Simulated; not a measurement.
`C[N](C)[In]([Cl])[Cl]` + F• → `[CH2][N](C)[In]([Cl])[Cl]`• + H–F at 400 K and 1 bar (hydrogen abstraction from a C–H bond).

Calculated with an electronic-structure code (gas phase, PBE0-D4/def2-TZVP geometries, no zero-point term in ΔE). CBS: MP2 limit from def2 TZ/QZ plus the TZ coupled-cluster correction, frozen cores. This one scheme is used for every species, atoms too. Open shells (•) are unrestricted, without spin–orbit coupling. Spin–orbit coupling would lower the free atoms: a little for F. def2 core potentials past Kr. For In outer-core shells are correlated without core-valence functions, so the limit isn't a true one: a few kJ/mol of doubt a bond, and 10 to 20 or more in all where bonds break to atoms. Each species was taken in one conformer, which may not be the lowest.

| species | CCSD(T)/CBS energy (Eh) | H − E (kJ/mol) | S (J/(mol·K)) |
| --- | --- | --- | --- |
| `C[N](C)[In]([Cl])[Cl]` | -1243.88764 | 261.5 | 463.8 |
| F• | -99.66871 | 8.3 | 166.6 |
| `[CH2][N](C)[In]([Cl])[Cl]`• | -1243.26860 | 231.3 | 465.5 |
| H–F | -100.39570 | 36.5 | 182.2 |

H − E and S are ideal-gas, rigid-rotor, harmonic terms from PBE0-D4/def2-TZVP, for one conformer and one mirror image of each species, with the whole ground term of open shells counted as degenerate. 1 Eh = 2625.50 kJ/mol, R = 8.31446 J/(mol·K).

Question: By hand: ΔE, ΔH, ΔS and ΔG.

Answer: ΔE = (-1243.26860) + (-100.39570) − (-1243.88764) − (-99.66871) = -0.10795 Eh = -283.4 kJ/mol. Δ(H − E) = 231.3 + 36.5 − 261.5 − 8.3 = -2.0, so ΔH = -285.4 kJ/mol. ΔS = 465.5 + 182.2 − 463.8 − 166.6 = 17.3 J/(mol·K). ΔG = -285.4 − 400 × (17.3)/1000 = -292.3 kJ/mol.

Question: By hand: the equilibrium constant, and the temperature at which ΔG would vanish if ΔH and ΔS stayed fixed.

Answer: log₁₀ K = −ΔG/(RT ln 10) = 38.2. ΔH and −TΔS have one sign here, so there is no such temperature.

ΔH outweighs TΔS. A doubt of 5 kJ/mol in ΔE shifts log₁₀ K by 0.7 here. Other conformers and mirror images would add mixing entropy, several J/(mol·K) or more a flexible species. Modes under 60 cm⁻¹, often nearly free rotors, make the harmonic entropy too high. These are equilibria of isolated gas molecules and say nothing of rates. Largest T1 diagnostic: 0.015 (customary marks: 0.02 for closed shells, 0.045 for open ones).

Wall-clock times of runs on species here (2 to 12 atoms): PBE0-D4/def2-TZVP relaxation (3 runs), 0.76 to 49 s each on 2 threads, plus one NVIDIA H100 GPU for 2 of the runs; PBE0-D4/def2-TZVP vibrational analysis (3 runs), 1.2 s to 2 min each on 2 threads, plus one NVIDIA H100 GPU for 2 of the runs. The processor was AMD EPYC 7R13 (where recorded). Some hosts and some GPUs were shared, so the times are rough. The program was a development build.
